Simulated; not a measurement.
`B/C=C(/C)F` + CH₃SH → `BSC` + `C=C(C)F`  (ligand exchange at a B–C bond)

Program: an electronic-structure code. Geometries: PBE0-D4/def2-TZVP. ΔE: electronic, gas phase. CCSD(T)/CBS adds triple-zeta CCSD(T) − MP2 to the extrapolated MP2 energy (def2 sets, frozen cores). This one scheme is used for every species. DFT in def2-TZVPP.

(1) Is it downhill or uphill in electronic energy at CCSD(T)/CBS, and by how much? (Estimate.)

(2) What do these levels give: LDA (SPW92), PBE-D4, revPBE-D4, BHLYP, SCS-MP2/def2-TZVPP, CCSD(T)/def2-TZVPP? (An estimate is asked.)

Largest T1 diagnostic among the species: 0.014.

Answers

(1) The calculation gave: Downhill: ΔE = -73.0 kJ/mol.

(2) The program gave: LDA (SPW92) -75.9, PBE-D4 -74.1, revPBE-D4 -72.8, BHLYP -65.2, SCS-MP2/def2-TZVPP -69.7, CCSD(T)/def2-TZVPP -72.4 kJ/mol.

In def2-TZVPP, CCSD(T) changes the Hartree–Fock value by −14.5 kJ/mol (the triples alone add −2.4 kJ/mol) and MP2 changes it by −14.2 kJ/mol. From BLYP to BHLYP (50 % exact exchange), in def2-TZVPP and without D4, ΔE moves by +4.6 kJ/mol.

Wall times of runs on species here: PBE0-D4/def2-TZVP vibrational analysis (4 runs), 7.5 s to 3.1 min each. They ran on 2 to 4 threads of various Arm Neoverse and Intel Xeon processors (where recorded). Some shared hosts; development build.
